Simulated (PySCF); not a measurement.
From one molecule to another.

First species: Mesitaldehyde, C₁₀H₁₂O.
SMILES with atom numbers: `[CH3:1][c:2]1[cH:3][c:4]([CH3:5])[c:6]([CH:7]=[O:8])[c:9]([CH3:10])[cH:11]1` (hydrogens: H12, H13, H14 on C1; H15 on C3; H16, H17, H18 on C5; H19 on C7; H20, H21, H22 on C10; H23 on C11)

Cartesian coordinates in Å at the GFN2-xTB level; atoms count from 1:
```xyz
23
C10H12O angstrom
C      3.188    0.151   -0.001
C      1.693    0.073    0.011
C      0.927    1.160    0.412
C     -0.456    1.116    0.414
C     -1.206    2.337    0.864
C     -1.109   -0.062   -0.003
C     -2.570   -0.123    0.001
O     -3.262   -1.057   -0.333
C     -0.342   -1.171   -0.416
C     -0.979   -2.442   -0.868
C      1.041   -1.080   -0.399
H      3.530    0.517   -0.969
H      3.549    0.835    0.764
H      3.628   -0.830    0.161
H      1.428    2.063    0.732
H     -0.505    3.124    1.133
H     -1.821    2.119    1.736
H     -1.852    2.714    0.073
H     -3.056    0.803    0.357
H     -1.606   -2.856   -0.081
H     -1.630   -2.260   -1.721
H     -0.222   -3.173   -1.145
H      1.628   -1.932   -0.713
```

Second species: C₆H₇F₂NO.
SMILES with atom numbers: `[CH:1]#[C:2][C@@H:3]([C:4](=[O:5])[NH:6][CH3:7])[CH:8]([F:9])[F:10]` (hydrogens: H11 on C1; H12 on C3; H13 on N6; H14, H15, H16 on C7; H17 on C8)

Geometry (GFN2-xTB, Å), atoms numbered from 1 in this order:
```
atom  x, y, z in Å
C1    -1.8151   -2.1158   -0.0523
C2    -1.4503   -1.0474    0.3452
C3    -0.9878    0.2562    0.7726
C4     0.5513    0.4102    0.7138
O5     1.1294    1.1700    1.4575
N6     1.1328   -0.3263   -0.2417
C7     2.5499   -0.2862   -0.5042
C8    -1.5704    1.3648   -0.1123
F9    -1.2346    1.1671   -1.4116
F10   -2.9215    1.3751   -0.0697
H11   -2.1542   -3.0557   -0.3707
H12   -1.3097    0.4544    1.8004
H13    0.5555   -0.9064   -0.8325
H14    2.9860   -1.2796   -0.3887
H15    3.0012    0.3949    0.2151
H16    2.7403    0.0753   -1.5158
H17   -1.2098    2.3615    0.1847
```

Levels: PBE0/pcSseg-1 for dipole moment, HOMO energy, LUMO energy and HOMO–LUMO gap; GFN2-xTB for rotational constant A and rotational constant C. Geometries: GFN2-xTB. Each structure is a single optimised conformer of the isolated species, non-relativistic unless stated; the electronic structure was computed with PySCF and density fitting.

Dipoles, sizes and rotational constants follow the conformer. The torsions of the flexible species, by atom-mapped SMILES:
- `[CH3:1][c:2]1[cH:3][c:4]([CH3:5])[c:6]([CH:7]=[O:8])[c:9]([CH3:10])[cH:11]1`: C4–C6–C7–O8 180°
- `[CH:1]#[C:2][C@@H:3]([C:4](=[O:5])[NH:6][CH3:7])[CH:8]([F:9])[F:10]`: C2–C3–C4–O5 -152°, C3–C4–N6–C7 177°, C2–C3–C8–F9 -58°

Values for the first species:

```
Dipole moment         : 3.57 D
HOMO energy           : -7.09 eV
LUMO energy           : -1.67 eV
HOMO–LUMO gap         : 5.42 eV
Rotational constant A : 1.697 GHz
Rotational constant C : 0.607 GHz
```

Question: Estimate the same properties for the second species, and the change in each.

Answer: 
```tsv
property	first	second	second less first
dipole moment	3.57 D	2.82 D	-0.75 D
HOMO energy	-7.09 eV	-7.57 eV	-0.48 eV
LUMO energy	-1.67 eV	0.23 eV	+1.90 eV
HOMO–LUMO gap	5.42 eV	7.80 eV	+2.38 eV
rotational constant A	1.697 GHz	1.860 GHz	+0.163 GHz
rotational constant C	0.607 GHz	0.840 GHz	+0.233 GHz
```

On the first: The dipole equals about 11.9 × 10⁻³⁰ C·m (1 D = 3.33564 × 10⁻³⁰ C·m).

On the second: The dipole matches unit charges of opposite sign 0.59 Å apart (1 e·Å = 4.8032 D). A dipole of 2.82 D is allowed in C1, and pure rotational transitions are dipole-allowed.

Cost: of two timed runs behind this (PBE0/pcSseg-1 NMR shielding; inputs of 17 to 23 atoms), the shorter needed 61 s of wall time and the longer 65 s, on one thread of Intel Xeon at 2.7 GHz (where recorded). Some hosts were shared with other jobs, which can slow a run.
